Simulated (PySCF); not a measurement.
H$_{3}$AlF$_{3}$N (SMILES N.[F][Al]([F])[F]), singlet, geometry from GFN2-xTB (such geometries of metal compounds can be far from the true shape); CISD/cc-pVDZ (PySCF).

Input for PySCF:
```python
from pyscf import gto, scf, ci

mol = gto.Mole()
mol.atom = '''
    Al   -0.026197    0.177830    0.228394
    F     1.549978    0.207382    0.708262
    F    -1.082665   -0.714761    1.124290
    F    -0.614344    1.505457   -0.550686
    N     0.156825   -1.064565   -1.367257
    H    -0.733242   -1.152558   -1.850670
    H     0.453384   -1.988454   -1.063724
    H     0.845918   -0.701531   -2.020715
'''
mol.basis = 'cc-pvdz'
mol.charge = 0
mol.spin = 0
mol.verbose = 4
mol.max_memory = 1800
mol.build()

mf = scf.RHF(mol)
mf.kernel()

myci = ci.CISD(mf, frozen=9)
myci.kernel()
print('E(CISD) = %.10f' % myci.e_tot)
```

**Question.** Predict the main parts of the log of this PySCF run.

**Answer.** 
```
PySCF version 2.14.0

[INPUT] verbose = 4
[INPUT] num. atoms = 8
[INPUT] num. electrons = 50
[INPUT] charge = 0
[INPUT] spin (= nelec alpha-beta = 2S) = 0
[INPUT] symmetry False subgroup None
[INPUT] Mole.unit = angstrom
[INPUT] Symbol           X                Y                Z      unit          X                Y                Z       unit  Magmom
[INPUT]  1 Al    -0.026197000000   0.177830000000   0.228394000000 AA   -0.049505155285   0.336049996731   0.431602108494 Bohr   0.0
[INPUT]  2 F      1.549978000000   0.207382000000   0.708262000000 AA    2.929033919101   0.391895183165   1.338421204437 Bohr   0.0
[INPUT]  3 F     -1.082665000000  -0.714761000000   1.124290000000 AA   -2.045940334652  -1.350702534520   2.124600184587 Bohr   0.0
[INPUT]  4 F     -0.614344000000   1.505457000000  -0.550686000000 AA   -1.160941906270   2.844901422309  -1.040645720632 Bohr   0.0
[INPUT]  5 N      0.156825000000  -1.064565000000  -1.367257000000 AA    0.296356299485  -2.011736291798  -2.583741271894 Bohr   0.0
[INPUT]  6 H     -0.733242000000  -1.152558000000  -1.850670000000 AA   -1.385626563028  -2.178018962676  -3.497259446949 Bohr   0.0
[INPUT]  7 H      0.453384000000  -1.988454000000  -1.063724000000 AA    0.856771589260  -3.757633471296  -2.010147032127 Bohr   0.0
[INPUT]  8 H      0.845918000000  -0.701531000000  -2.020715000000 AA    1.598553343840  -1.325701457892  -3.818597925800 Bohr   0.0

nuclear repulsion = 251.031746889136
number of shells = 34
number of NR pGTOs = 166
number of NR cGTOs = 89
basis = cc-pvdz
ecp = {}

******** <class 'pyscf.scf.hf.RHF'> ********
method = RHF
initial guess = minao
damping factor = 0
level_shift factor = 0
DIIS = <class 'pyscf.scf.diis.CDIIS'>
diis_start_cycle = 1
diis_space = 8
diis_damp = 0
SCF conv_tol = 1e-09
SCF conv_tol_grad = None
SCF max_cycles = 50
direct_scf = True
direct_scf_tol = 1e-13
Set gradient conv threshold to 3.16228e-05
Initial guess from minao.
init E= -596.575231947148
  HOMO = -0.431967195084722  LUMO = -0.0012060878414748  gap/eV = 11.72161
cycle= 1 E= -596.579372198784  delta_E= -0.00414  |g|= 0.856  |ddm|= 2.11
  HOMO = -0.478384342429448  LUMO = 0.0888016979590258  gap/eV = 15.43392
cycle= 2 E= -596.679503619815  delta_E= -0.1  |g|= 0.527  |ddm|= 0.812
  HOMO = -0.56451882211709  LUMO = 0.108583367904247  gap/eV = 18.31604
cycle= 3 E= -596.721976249391  delta_E= -0.0425  |g|= 0.038  |ddm|= 0.266
  HOMO = -0.563315287869847  LUMO = 0.116414027378839  gap/eV = 18.49638
cycle= 4 E= -596.722601034287  delta_E= -0.000625  |g|= 0.00666  |ddm|= 0.0523
  HOMO = -0.564205375248524  LUMO = 0.116353119902144  gap/eV = 18.51894
cycle= 5 E= -596.722623941281  delta_E= -2.29e-05  |g|= 0.00183  |ddm|= 0.00979
  HOMO = -0.564103349917897  LUMO = 0.116489070080619  gap/eV = 18.51986
cycle= 6 E= -596.722625723201  delta_E= -1.78e-06  |g|= 0.000728  |ddm|= 0.00289
  HOMO = -0.564330395163295  LUMO = 0.116441415312404  gap/eV = 18.52474
cycle= 7 E= -596.722625897295  delta_E= -1.74e-07  |g|= 0.000126  |ddm|= 0.000882
  HOMO = -0.564316471036076  LUMO = 0.116455603764493  gap/eV = 18.52475
cycle= 8 E= -596.722625904464  delta_E= -7.17e-09  |g|= 1.89e-05  |ddm|= 0.000197
  HOMO = -0.564315399493444  LUMO = 0.116456361813443  gap/eV = 18.52474
cycle= 9 E= -596.722625904664  delta_E= -2.01e-10  |g|= 4.24e-06  |ddm|= 3.28e-05
  HOMO = -0.564314687088424  LUMO = 0.116456635684988  gap/eV = 18.52473
Extra cycle  E= -596.722625904664  delta_E=    0  |g|= 1.69e-06  |ddm|= 5.41e-06
converged SCF energy = -596.722625904664

******** <class 'pyscf.ci.cisd.RCISD'> ********
CISD nocc = 16, nmo = 80
frozen orbitals 9
max_cycle = 50
direct = 0
conv_tol = 1e-09
max_cycle = 50
max_space = 12
lindep = 0
nroots = 1
Init t2, MP2 energy = -0.808305989213477
RCISD converged
E(RCISD) = -597.4371623036159  E_corr = -0.7145363989514006
E(CISD) = -597.4371623036
```
